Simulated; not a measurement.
**How the barrier moves along a series**

Four-centre ligand exchange: in every member these bonds form or tighten: B–O, Cl–H; these break or loosen: B–Cl, H–O. Only the spectator groups change.

Gas-phase electronic energies, without zero-point energy, by CCSD(T) at an estimated basis limit (MP2 extrapolated from triple and quadruple zeta, plus CCSD(T) − MP2 in triple zeta); the program, def2-TZVPP and QZVPP, frozen cores, on PBE0-D4/def2-TZVP structures. Extrapolation: Hartree–Fock as exp(−7.88 √X), correlation as X^−2.97. All energies, in kJ/mol, count from the separated reactants, without counterpoise correction; the start and end structures are the complexes reached by relaxing down from the saddle, and deeper ones may exist. Brackets give SMILES, or, where every atom is bracketed, only which atoms are joined. Steps whose reference was doubtful or whose search ended elsewhere are left out.

| reactants | products | start structure | saddle | end structure | saddle by PBE-D4/TZ |
| --- | --- | --- | --- | --- | --- |
| BH₂Cl ([BH2][Cl]) + H₂O | BH₃O ([BH2][OH]) + HCl | -53.1 | 30.8 | -62.2 | -2.5 |
| BClF₂ ([F][B]([F])[Cl]) + H₂O | BHOF₂ ([OH][B]([F])[F]) + HCl | -35.8 | 42.2 | -66.4 | 13.2 |
| BH₂ClO₂ ([OH][B]([OH])[Cl]) + H₂O | BH₃O₃ ([OH][B]([OH])[OH]) + HCl | -16.5 | ? | -63.3 | 32.2 |
| BH₂Cl ([BH2][Cl]) + CH₄O ([CH3][OH]) | CH₅BO ([BH2][O][CH3]) + HCl | -77.4 | 12.3 | -76.5 | -13.0 |
| SiH₄O ([OH][SiH3]) + BH₂Cl ([BH2][Cl]) | BSiH₅O ([BH2][O][SiH3]) + HCl | -51.8 | 29.7 | -60.3 | 3.1 |
| BSi₂NH₆Cl₂ ([SiH3][N]([SiH3])[B]([Cl])[Cl]) + H₂O | BSi₂NH₇ClO ([OH][B]([Cl])[N]([SiH3])[SiH3]) + HCl | -15.0 | 60.8 | -56.2 | 34.6 |

Question: Fit a straight line of the saddle against the PBE-D4 saddle to the 5 complete rows, and use it to predict the missing value.

Answer: Means: x̄ = 7.1, ȳ = 35.2. Σ(x − x̄)(y − ȳ) = 1271 and Σ(x − x̄)² = 1306, so the slope is 0.974 (correlation 0.98). For x = 32.2: y = 35.2 + 0.974 × (32.2 − (7.1)) = 59.6 kJ/mol. The calculation gives 55.4 kJ/mol, so the line misses by 4.2 kJ/mol.

Above its own start structure that saddle lies 71.8 kJ/mol.

Question: How do the PBE-D4 saddles lie against the coupled-cluster estimate?

Answer: All lower, by 23.2 to 33.3 kJ/mol.

T1 diagnostic: at most 0.012.

For scale, one of the runs: CCSD(T)/def2-TZVPP, 373 basis functions, launched by `dft run in.yaml --threads 4 --pin off --events-out ev --progress --plain --max-ram 46080MiB --backend cuda --devices 0, --max-vram 37GiB`. Time: 8.5 s of wall clock on 4 CPU threads of an AMD EPYC 7R13 and a share of one NVIDIA H100; the host was shared. Peak host memory: 0.92 GiB.
